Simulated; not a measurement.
Reactions of `[F][GeH2][C](F)(F)F`.

Calculated with an electronic-structure code (gas phase, PBE0-D4/def2-TZVP geometries, no zero-point term in ΔE). CCSD(T)/CBS adds triple-zeta CCSD(T) − MP2 to the extrapolated MP2 energy (def2 sets, frozen cores). This one scheme is used for every species. Elements past krypton have def2 core potentials. For Ge, I outer-core shells are correlated without core-valence functions, which leaves a few kJ/mol of doubt a bond. Scalar relativity is left out up to krypton. Each species was taken in one conformer, which may not be the lowest.

| reaction | CCSD/CBS(def2) (kJ/mol) | CCSD(T)/CBS(def2) (kJ/mol) |
| --- | --- | --- |
| `[F][GeH2][C](F)(F)F` + ethanol → `CCOC(F)(F)F` + `[F][GeH3]` | -37 | -35 |
| `[F][GeH2][C](F)(F)F` + `N=C[SiH3]` → `[F][GeH2]/[N]=C/[SiH3]` + trifluoromethane | -65 | -64 |
| `[F][GeH2][C](F)(F)F` + H₂ → `[F][GeH3]` + trifluoromethane | -71 | -65 |
| `[F][GeH2][C](F)(F)F` + `BF` → `F[BH][GeH2][F]` + trifluoromethane | -30 | -28 |
| `[F][GeH2][C](F)(F)F` + HI → `[F][GeH2][I]` + trifluoromethane | -134 | -132 |

Largest T1 diagnostic: 0.013, for `BF`.

Wall times of runs on species here: PBE0-D4/def2-TZVP vibrational analysis (11 runs), 0.15 s to 2.3 min each. They ran on 2 to 4 threads of Arm Neoverse V1 or Arm Neoverse V2 (where recorded), plus one NVIDIA H100 GPU for one of the runs. Some shared hosts and GPUs; development build.
